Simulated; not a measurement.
Results of a calculation; reference values are marked as such.
Bk III, configuration [Rn] 5f9. Code: a radial shooting solver on a logarithmic mesh with Libxc functionals. Model: Dirac Kohn-Sham, Slater X-alpha with alpha = 0.763, spin-unpolarised, spherical densities, point nucleus; open shells are shared between the two j in proportion to 2j + 1.

Normalised radial functions P(r) = r R(r) (large component), r in bohr:

r,5d3/2,5f5/2,5f7/2
0.001076,0.0001,0.0000,0.0000
0.001671,0.0003,0.0000,0.0000
0.002616,0.0008,0.0000,0.0000
0.004062,0.0023,0.0000,0.0000
0.006307,0.0062,0.0000,0.0000
0.009872,0.0176,0.0002,0.0001
0.01533,0.0477,0.0010,0.0007
0.0238,0.1206,0.0042,0.0035
0.03695,0.2676,0.0169,0.0147
0.05784,0.4719,0.0613,0.0554
0.08981,0.5109,0.1779,0.1653
0.1394,0.0310,0.3819,0.3634
0.2183,-0.6989,0.5090,0.4978
0.3389,-0.3556,0.2008,0.2162
0.5262,0.9631,-0.5193,-0.4822
0.817,1.2460,-0.9769,-0.9519
1.279,0.4855,-0.8061,-0.8112
1.986,0.0661,-0.4157,-0.4362
3.083,0.0024,-0.1404,-0.1570
4.826,0.0000,-0.0246,-0.0304

5d3/2: eigenvalue -143.30 eV, 2 radial nodes at r = 0.142, 0.384 bohr, <r> = 0.771 bohr, 90 % of the charge inside 1.12 bohr. 5f5/2: eigenvalue -18.963 eV, 1 radial node at r = 0.388 bohr, <r> = 1.19 bohr, 90 % of the charge inside 1.92 bohr. 5f7/2: eigenvalue -17.443 eV, 1 radial node at r = 0.394 bohr, <r> = 1.23 bohr, 90 % of the charge inside 2.00 bohr.

Timing: the calculation behind this took 0.17 s on one thread (processor not recorded).
